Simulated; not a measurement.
Question: Name a neutral molecule of C, Ga, N, O and H with HOMO energy (PBE/def2-TZVPP) between -5.05 and -4.75 eV and HOMO–LUMO gap (PBE0/def2-TZVPP) between 6.05 and 6.35 eV (PBE0-D4/def2-TZVP geometry).

Answer: `C[N](C)[Ga]([NH2])[OH]` (-4.85 eV, 6.10 eV); `C[CH2][Ga]([O]C)[N](C)C` (-4.89 eV, 6.35 eV). Other molecules can fit too; these were computed, each in one conformer that needn't be the lowest.

Wall times of runs on species here: PBE0-D4/def2-TZVP relaxation (2 runs), 23 to 71 s each. They ran on one NVIDIA H100 GPU, with 2 threads of AMD EPYC 7R13. Shared hosts and GPUs; development build.
